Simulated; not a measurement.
Reactions of `C=[CH][GaH][Cl]`.

Isolated molecules relaxed with PBE0-D4/def2-TZVP; ΔE leaves out vibrations. CCSD(T)/CBS adds triple-zeta CCSD(T) − MP2 to the extrapolated MP2 energy (def2 sets, frozen cores). This one scheme is used for every species. For Ga outer-core shells are correlated without core-valence functions, which leaves a few kJ/mol of doubt a bond. Scalar relativity is left out up to krypton. One conformer a species, not always the lowest.

**Question.** Order these by ΔE at CCSD(T)/CBS, lowest first. (Estimate.)
A. `C=[CH][GaH][Cl]` + `BS` → `B[S][GaH][Cl]` + ethylene
B. `C=[CH][GaH][Cl]` + H₂ → `[Cl][GaH2]` + ethylene
C. `C=[CH][GaH][Cl]` + HCl → `[Cl][GaH][Cl]` + ethylene
D. `C=[CH][GaH][Cl]` + `CB(O)S` → `C=COB(C)S` + `[Cl][GaH2]`
E. `C=[CH][GaH][Cl]` + H–F → `C=[CH][GaH][F]` + HCl
F. `C=[CH][GaH][Cl]` + `NCN` → `NC[NH][GaH][Cl]` + ethylene
G. `C=[CH][GaH][Cl]` + `OC(F)F` → `C=[CH][GaH][F]` + `OC(F)Cl`

**Answer.** C (-113.4 kJ/mol), A (-78.9 kJ/mol), F (-53.3 kJ/mol), B (-11.8 kJ/mol), E (+35.8 kJ/mol), G (+57.8 kJ/mol), D (+73.2 kJ/mol).

Largest T1 diagnostic: 0.015, for `BS`.

Wall-clock times of runs on species here (2 to 13 atoms): PBE0-D4/def2-TZVP relaxation (16 runs), 0.15 to 61 s each; PBE0-D4/def2-TZVP vibrational analysis (14 runs), 0.15 s to 4.6 min each. They ran on 2 to 4 threads of various AMD EPYC, Arm Neoverse and Intel Xeon processors (where recorded). Some hosts were shared, so the times are rough. The program was a development build.
